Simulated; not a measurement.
Someone proposes this structure and relaxes it. [TeH3]+, start shape: trigonal planar.

```xyz
4

Te     0.0000     0.0000     0.0000
H      1.7264     0.0000     0.0000
H     -0.8632     1.4951     0.0000
H     -0.8632    -1.4951     0.0000
```
Charge +1, spin multiplicity 1.

Describe the outcome of relaxing it with frozen-core CCSD(T)/def2-TZVP with def2 ECPs, restricted.

After 4 energy evaluations the energy has fallen by 5.69 kcal/mol and the intended bonds are there, in a shape that is trigonal planar. The end point (D3h): first-order saddle, 1175i cm⁻¹. The lowest imaginary mode moves mainly H2, H3, H4. The symmetry of the start probably held the run here.
Followed downhill from there, the structure relaxes by a further 45.8 kcal/mol and now the bonds are those of the previous point, in a shape that is pyramidal, angles summing to 275° (now against before: sorted bond angles differing by up to 28°). The end point (C3v): minimum.

Final distances Te1–H2 1.658 Å, Te1–H3 1.658 Å, Te1–H4 1.658 Å; angles at Te1 92, 92, 92°.

Frozen orbitals beyond the core potentials: 4. Bonds are judged by distance (1.2 times the sum of covalent radii, 1.32 for bridging hydrogen, 1.5 where pieces are held stiffly; atoms across a flat four-ring of two O, N, S or halogen bridges, and doubly bridged s-block atoms, are not joined).
